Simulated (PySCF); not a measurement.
## [Ra(MeCN)]2+ at several levels of theory

Computed with PySCF 2.14.0 (density fitting, no spin-orbit coupling) at the geometry relaxed with PBE0:

```xyz
7
[Ra(MeCN)]2+ (singlet)
Ra    0.0000    0.0000   -0.4745
N     0.0000    0.0000    2.2226
C    -0.0001    0.0000    3.3841
C    -0.0001    0.0000    4.8227
H    -1.0376    0.0000    5.1939
H     0.5187   -0.8985    5.1939
H     0.5187    0.8985    5.1939
```

```
 level                                                     basis    state  HOMO (eV)  gap (eV)  charge on Ra1 (e)  dipole about the centre of mass (D)  largest force component (eV/Å)
  PBE0  Ra CRENBL with ECP78, N def2-SVP, C def2-SVP, H def2-SVP  singlet     -17.79      7.87               1.82                                 3.35                            0.00
    HF                                                  the same  singlet     -21.02     13.21               1.88                                 3.05                            3.80
r2SCAN                                                  the same  singlet     -16.69      7.05               1.82                                 3.44                            0.70
```

Charges are Mulliken's, which hang on the basis. The relaxation used the grid (50, 194), these runs (75, 302) or, all-electron (x2c bases, spin-free X2C Hamiltonian), (99, 590).

Problem. What does PBE0 with Ra CRENBL with ECP78, N def2-TZVP, C def2-TZVP, H def2-TZVP give here?

Solution. state singlet, HOMO (eV) -17.77, gap (eV) 7.85, charge on Ra1 (e) 1.88, dipole about the centre of mass (D) 3.45, largest force component (eV/Å) 1.04. Time: 6.9 s on 2 threads of Arm Neoverse V2 (shared host), from free ions and atoms.

In the first row's basis the gap widens with exact exchange: 7.1 eV for r2SCAN (none); 7.9 eV for PBE0 (a fixed share); 13.2 eV for Hartree–Fock (rising or full at long range).
